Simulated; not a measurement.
## Reading a saddle point

A first-order saddle point of BH5SO2, closed shell, PBE0-D4/def2-TZVP, with one imaginary mode of 1020i cm⁻¹:

| atom | x (Å) | y (Å) | z (Å) |
| --- | --- | --- | --- |
| B1 | 0.3510 | -0.1429 | -0.1605 |
| H2 | 1.1648 | 0.7105 | 0.5102 |
| O3 | 0.2769 | 0.3651 | -1.4345 |
| O4 | 0.6637 | -1.4665 | 0.0690 |
| H5 | 0.2409 | 0.8227 | 0.9104 |
| S6 | -1.3893 | 0.4190 | 1.0390 |
| H7 | -0.0223 | -0.3057 | -2.0537 |
| H8 | 0.4177 | -1.8141 | 0.9267 |
| H9 | -1.7035 | 1.4117 | 0.1933 |

Computed with an electronic-structure code (basis: def2-TZVPP and def2-QZVPP); correlated methods freeze the cores. Extrapolation: Hartree–Fock as exp(−7.88 √X), correlation as X^−2.97.

Question: Which contacts change along the imaginary mode, and what lies on either side? (A judgement: the text doesn't fix the answer.)

Answer: The calculation gives: The step is BH₃O₂ ([OH][BH][OH]) + H₂S → BH₃SO₂ ([OH][B]([OH])[SH]) + H₂, with the molecules in contact on both sides. Shortening one way: B1–S6, H2–H5; lengthening the same way: B1–H2, H5–S6.
| pair | one side (Å) | saddle (Å) | other side (Å) |
| --- | --- | --- | --- |
| B1–S6 | 4.43 | 2.19 | 1.83 |
| H2–H5 | 4.56 | 1.01 | 0.75 |
| B1–H2 | 1.20 | 1.36 | 3.61 |
| H5–S6 | 1.34 | 1.68 | 3.24 |

Question: Which side is lower, and how far does the saddle lie above each? (An estimate is asked for; the value comes from the calculation.)

Answer: By the calculation: The side with B1–S6, H2–H5 short is lower by 6.33 kcal/mol; the saddle lies 49.78 kcal/mol above it and 43.45 kcal/mol above the other (CCSD(T) at an estimated basis limit (MP2 extrapolated from triple and quadruple zeta, plus CCSD(T) − MP2 in triple zeta); electronic energies).

No T1 diagnostic of these runs exceeds 0.013.

Labels in which every atom is bracketed show which atoms are joined, not bond orders.

For scale, one of the runs: CCSD(T)/def2-TZVPP, 205 basis functions, launched by `dft run in.yaml --threads 4 --pin off --events-out ev --progress --plain --max-ram 9574MiB`. The run took 78 s on 4 CPU threads of an AMD EPYC 7R43 (shared host), with 2.7 GiB of host memory at its peak.
